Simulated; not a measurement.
Results of a calculation; reference values are marked as such.
Numerical settings for neutral francium, [Rn] 7s1. Code: a radial shooting solver on a logarithmic mesh with Libxc functionals. Model: scalar-relativistic Kohn-Sham, r2SCAN, spin-polarised, spherical densities, finite nucleus; open shells are filled with parallel spins first (spin-orbit coupling, left out, can overturn this in heavy ions); meta-GGA in the generalised Kohn-Sham scheme; Fermi nuclear charge, rms radius 5.6951 fm. The defaults (mesh step 0.008 in ln r, mesh end at 40 bohr or more with all orbitals vanishing there, Anderson mixing 0.5 over 9 steps, residual threshold near 1e-9 with the energy settled to 1e-9 hartree or 1e-11 of itself, here a cap of 95 iterations) give E = -24251.315 hartree and 7s at -2.434 eV in 12 iterations. Run on one thread of a shared host, so times are rough (Arm Neoverse V2): 0.27 s of CPU time, 0.27 s wall, 12 iterations on 2440 mesh points. Changes against that run (0 stands for a change within the tolerance of the run):

| setting | iterations | converged | E (mhartree) | e(7s) (meV) | CPU (s) |
|---|---|---|---|---|---|
| mesh step in ln r 0.02 | 12 | yes | -0.195 | 0 | 0.12 |
| mesh step in ln r 0.2 | 2 | no | diverged | - | 0.01 |
| mesh step in ln r 0.12 | 4 | no | diverged | - | 0.02 |
| mesh end (bohr) 20 | 12 | yes | +0.00244 | +0.299 | 0.26 |
| mesh end (bohr) 5 | 11 | level above zero | +350 | +9.51e+03 | 0.22 |
| residual threshold 1e-13 | 43 | yes | 0 | -0.0192 | 0.55 |
| residual threshold 0.01 | 12 | yes | 0 | 0 | 0.27 |
| mixing 0.2 | 15 | yes | 0 | +0.0271 | 0.32 |
| linear mixing, mixing 1 | 4 | no | diverged | - | 0.21 |
| linear mixing, mixing 0.5 | 26 | yes | 0 | -0.0137 | 0.49 |
| mixing history 20 | 13 | yes | 0 | +0.0097 | 0.28 |
| iteration cap 5 | 5 | no | +0.554 | +35.8 | 0.13 |

Settled on a wrong energy, with an occupied level pushed above zero by the early mesh end: mesh end (bohr) 5 (+0.35 hartree). Apart from these: no run marked as converged misses the energy by more than 1 mhartree. A mesh that ends early acts as a hard wall.
